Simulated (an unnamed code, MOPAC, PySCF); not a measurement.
IrB9 wheel, neutral singlet in the gas phase. The multiplicity was assumed; other spin states weren't computed. In the def2 sets core potentials replace the inner electrons of Ir. The geometry has D9h symmetry (within 0.05 Å) and had no frequency check at the DFT level, so a distortion to lower symmetry isn't ruled out.

Z-matrix (Å, degrees):
```
Ir
B 1 2.2828
B 2 1.5616 1 70.00
B 3 1.5616 2 140.00 1 0.06
B 4 1.5616 3 140.00 2 0.03
B 5 1.5616 4 140.00 3 -0.13
B 6 1.5616 5 140.00 4 -0.07
B 7 1.5616 6 140.00 5 0.10
B 8 1.5616 7 140.00 6 0.11
B 9 1.5616 8 140.00 7 -0.06
```
Charge 0, spin multiplicity 1.

All levels are single points at this geometry (PBE-D3(BJ)/def2-SVP); Pople sets use spherical d functions. Orbital energies aren't observables, and empty levels follow the basis.

| level | HOMO (eV) | LUMO (eV) | gap (eV) | dipole (D) | vertical IE, Delta-SCF (eV) |
|---|---|---|---|---|---|
| B3LYP-D3(BJ)/def2-SVPD in the unnamed code | -6.95 | -3.99 | 2.95 | 0.00 | – |
| PBE-D3(BJ)/def2-SVPD in the unnamed code | -6.33 | -4.78 | 1.55 | 0.00 | – |
| PBE0-D3(BJ)/def2-SVPD in the unnamed code | -7.22 | -3.91 | 3.31 | 0.00 | – |
| r2SCAN-D4/def2-SVPD in the unnamed code | -6.50 | -4.64 | 1.85 | 0.00 | – |
| B3LYP/6-31G* (LANL2DZ on Ir) in PySCF | -6.83 | -3.80 | 3.03 | 0.00 | 8.57 |
| PBE/6-31G* (LANL2DZ on Ir) in PySCF | -6.25 | -4.63 | 1.61 | 0.00 | – |
| HF/6-31G* (LANL2DZ on Ir) in PySCF | -8.77 | -0.13 | 8.65 | 0.00 | – |
| PM6 in MOPAC | -8.67 | -5.34 | 3.33 | 0.03 | – |
| PM7 in MOPAC | -8.08 | -2.71 | 5.37 | 0.00 | – |

The unnamed code is a program for electronic structure.
